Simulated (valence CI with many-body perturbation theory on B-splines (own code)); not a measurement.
**Energy levels of Og LXXVIII**

Calculated by valence CI with perturbative core correlation (CI+MBPT): five valence electrons over a frozen Dirac-Fock core [Kr], a basis of 7 s, 7 p, 8 d, 6 f, 4 g, 1 h functions for each j, with the one-electron correlation potential Σ1 (screened to all orders), the two-electron term Σ2, the three-electron term Σ3, Breit, model QED; selected single and double excitations, second order for the rest, scaled by the run's own slope (own B-spline code, finite nucleus).

The last digits are not significant, and no measured levels were compared; by estimate large intervals hold to a few tenths of a per cent, small ones and those within an open d or f shell to about a per cent. Excitations out of the core, of the other parity, are not computed and may begin above about 277 eV (a cautious bound); beyond it only levels of the ground parity were kept, without lifetimes. The start configuration was taken from a lighter ion of the sequence.

Levels 1 to 27 of 27, with energies above the lowest level, (4d3/2^4 4d5/2) J=5/2. "Leading %" is the weight of the configuration and term that name the level; weights of strongly mixed levels are sums over their largest components and can fall short. In the jj column 3d3/2^4 stands for four electrons in 3d with j = 3/2.

```
No.  Configuration  Term     J  E (eV)  Leading %               Leading jj  Second component      g
  1            4d⁵    ²D   5/2    0.00         29    4d3/2^4 4d5/2 (100 %)       21 % 4d⁵ ²F  1.204
  2            4d⁵    ⁴P   5/2  193.41         27   4d3/2^3 4d5/2^2 (99 %)       26 % 4d⁵ ⁶S  1.301
  3            4d⁵    ⁴G   7/2  201.51         28  4d3/2^3 4d5/2^2 (100 %)       26 % 4d⁵ ²F  1.166
  4            4d⁵    ²H  11/2  202.88         48  4d3/2^3 4d5/2^2 (100 %)       26 % 4d⁵ ⁴G  1.080
  5            4d⁵    ⁴D   3/2  203.15         36  4d3/2^3 4d5/2^2 (100 %)       24 % 4d⁵ ⁴P  1.088
  6            4d⁵    ²G   9/2  207.15         39  4d3/2^3 4d5/2^2 (100 %)       22 % 4d⁵ ⁴F  1.120
  7            4d⁵    ²D   5/2  210.36         44   4d3/2^3 4d5/2^2 (99 %)       23 % 4d⁵ ²F  1.111
  8            4d⁵    ²G   7/2  213.14         40  4d3/2^3 4d5/2^2 (100 %)       39 % 4d⁵ ²F  1.045
  9            4d⁵    ²S   1/2  214.70         39   4d3/2^3 4d5/2^2 (99 %)       28 % 4d⁵ ⁴P  1.651
 10            4d⁵    ²D   3/2  228.23         69   4d3/2^3 4d5/2^2 (99 %)       14 % 4d⁵ ⁴F  0.813
 11            4d⁵    ⁶S   5/2  393.89         41   4d3/2^2 4d5/2^3 (99 %)       25 % 4d⁵ ⁴G  1.346
 12            4d⁵    ⁴D   7/2  400.95         52  4d3/2^2 4d5/2^3 (100 %)       43 % 4d⁵ ⁴G  1.203
 13            4d⁵    ⁴G  11/2  401.52         52  4d3/2^2 4d5/2^3 (100 %)       48 % 4d⁵ ²I  1.090
 14            4d⁵    ⁴G   9/2  402.82         66  4d3/2^2 4d5/2^3 (100 %)       33 % 4d⁵ ²G  1.137
 15            4d⁵    ²I  13/2  405.66        100  4d3/2^2 4d5/2^3 (100 %)                    1.062
 16            4d⁵    ⁴D   1/2  406.54         80  4d3/2^2 4d5/2^3 (100 %)       20 % 4d⁵ ²S  0.387
 17            4d⁵    ⁴P   3/2  407.84         54  4d3/2^2 4d5/2^3 (100 %)       36 % 4d⁵ ⁴F  1.148
 18            4d⁵    ²F   5/2  408.29         42  4d3/2^2 4d5/2^3 (100 %)       34 % 4d⁵ ⁴D  1.015
 19            4d⁵    ²H   9/2  412.61         53  4d3/2^2 4d5/2^3 (100 %)       47 % 4d⁵ ⁴F  1.095
 20            4d⁵    ²G   7/2  414.26         61  4d3/2^2 4d5/2^3 (100 %)       36 % 4d⁵ ²F  0.977
 21            4d⁵    ²D   3/2  415.43         80   4d3/2^2 4d5/2^3 (99 %)       19 % 4d⁵ ⁴D  0.863
 22            4d⁵    ⁴F   5/2  415.64         66  4d3/2^2 4d5/2^3 (100 %)       26 % 4d⁵ ²D  1.048
 23            4d⁵    ⁴P   1/2  420.51         52   4d3/2^2 4d5/2^3 (99 %)       46 % 4d⁵ ²P  1.724
 24            4d⁵    ²G   7/2  420.91         50  4d3/2^2 4d5/2^3 (100 %)       30 % 4d⁵ ²F  1.020
 25            4d⁵    ²G   9/2  427.40         82  4d3/2^2 4d5/2^3 (100 %)        9 % 4d⁵ ²H  1.098
 26            4d⁵    ²P   3/2  438.06         74  4d3/2^2 4d5/2^3 (100 %)       23 % 4d⁵ ²D  1.172
 27            4d⁵    ²D   5/2  441.99         83   4d3/2^2 4d5/2^3 (99 %)        9 % 4d⁵ ²F  1.170
```

The ionisation energy to 4d⁴ ³P0 of the next ion comes out as 6181.7 eV. All 27 levels together are meant to be complete up to 276.83 eV.

Cost: the calculation behind this took 2.2 min on one thread of Intel Xeon at 2.3 GHz. The host was shared with other jobs, which can slow a run.
